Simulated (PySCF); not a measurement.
Constitutional and geometric isomers with formula C2H6BN. Gas-phase values, no solvent. One relaxed conformer stands for each flexible species; it need not be the lowest. Strings in code marks are SMILES.

The four lowest singlet excitations (Tamm–Dancoff). All values below come from B3LYP-D3(BJ)/def2-TZVP (PySCF 2.14.0). B3LYP has the VWN-RPA correlation part, as in Gaussian. Excitations are Tamm–Dancoff values on a coarser integration grid. The basis has no diffuse functions, so Rydberg states are missing or too high.

```json
[
 {"state": "S1", "energy (eV)": "6.76", "wavelength (nm)": "183", "oscillator strength": "0.000"},
 {"state": "S2", "energy (eV)": "7.18", "wavelength (nm)": "173", "oscillator strength": "0.005"},
 {"state": "S3", "energy (eV)": "7.47", "wavelength (nm)": "166", "oscillator strength": "0.106"},
 {"state": "S4", "energy (eV)": "7.73", "wavelength (nm)": "160", "oscillator strength": "0.006"}
]
```

Task: Identify which member gives these states.
A. `C=NBC`
B. `B1CCN1`
C. `[H]/B=C/NC`
D. `B/C=C\N`

Result: B, `B1CCN1`
